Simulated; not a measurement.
Cost and result up the ladder for GeCl3(nBu) (C4H9Cl3Ge) (17 atoms). Charge 0, multiplicity 1. Geometry: PBE0-D4/def2-SVP.

```tsv
atom	x (Å)	y (Å)	z (Å)
C1	-0.387	0.545	-0.687
C2	0.184	0.241	0.694
C3	-0.323	-1.072	1.288
C4	0.081	-2.315	0.510
Cl5	-0.613	2.660	-3.315
Cl6	-0.347	3.851	-0.069
Cl7	2.355	2.292	-1.560
Ge8	0.215	2.246	-1.380
H9	-1.489	0.591	-0.675
H10	-0.098	-0.207	-1.439
H11	1.286	0.216	0.636
H12	-0.067	1.068	1.379
H13	0.057	-1.148	2.321
H14	-1.423	-1.027	1.376
H15	-0.260	-3.230	1.018
H16	-0.349	-2.329	-0.503
H17	1.176	-2.382	0.407
```

The program on 4 threads of Arm Neoverse V1 on a shared host. Times are rough, and most runs start from the orbitals of an earlier one. ωB97M-V/def2-TZVP serves as the yardstick here, not as an exact answer. Differences are given only for rows in sets of like size (and for xTB, whose basis is part of the method), since another set adds its own error. Binding counts from free atoms at the same level (C triplet, Cl doublet, Ge triplet, H doublet; other spins of the atoms weren't run), without zero-point energy or a counterpoise term.

Correlated methods freeze 28 core orbitals; core or outer-core shells of Ge are correlated, in sets that lack core-valence functions. Another isomer (singlet) lies 0.09 eV lower at PBE0-D4/def2-TZVP; other spin states weren't run for this one.

Correlated methods converge slowly with the basis.

```csv
level,functions,wall time,binding energy per atom (eV),difference from ωB97M-V/def2-TZVP (eV)
HF/STO-3G,74,0.6 s,3.72,–
PBE-D4/def2-SVP,187,3.3 s,3.96,–
PBE0-D4/def2-SVP,187,5.5 s,3.92,–
PBE-D4/def2-TZVP (with forces),337,8 s,3.93,0.06
HF/def2-TZVP,337,12 s,2.90,-0.97
r2SCAN-D4/def2-TZVP,337,14 s,3.88,0.01
PBE0-D4/def2-TZVP,337,15 s,3.89,0.02
MP2/def2-TZVP,337,15 s,3.81,-0.06
ωB97M-V/def2-TZVP,337,37 s,3.87,0.00
```
